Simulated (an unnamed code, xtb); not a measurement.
One start relaxed at several levels (xtb for GFN2-xTB, else the unnamed code in def2-TZVP; correlated levels with the program's default frozen cores; the unnamed code runs restricted): CH3B, drawn as B=C.

```xyz
5

B     -0.0127     0.5629    -0.7153
C      0.0793    -0.4060     0.4982
H     -0.2830     1.2496    -1.5240
H     -0.8411    -0.6232     1.0069
H      1.0574    -0.7833     0.7342
```
Charge 0, spin multiplicity 1.

Bonds are judged by distance (1.2 times the sum of covalent radii, 1.32 for bridging hydrogen, 1.5 where pieces are held stiffly; atoms across a flat four-ring of two O, N, S or halogen bridges, and doubly bridged s-block atoms, are not joined).

```tsv
level	first stationary point	lowering from it (kcal/mol)	final structure	point group	B–C bonds (Å)	B–H bonds (Å)	C–H bonds (Å)	lowest mode (cm⁻¹)	rough cost (core-s, shared machine)
GFN2-xTB	minimum	0.0	same bonds	C2v	1.378	1.147	1.080	422	-
HF	minimum	0.0	same bonds	C2v	1.373	1.168	1.076 to 1.077	492	10
MP2	minimum	0.0	same bonds	C2v	1.382	1.173	1.085	378	40
CCSD(T)	minimum	0.0	same bonds	C2v	[?]	[?]	[?]	[?]	200
```

Q: Estimate the withheld CCSD(T) entries.

A: 
- CCSD(T), B–C bonds (Å): 1.387
- CCSD(T), B–H bonds (Å): 1.176
- CCSD(T), C–H bonds (Å): 1.088
- CCSD(T), lowest mode (cm⁻¹): 404
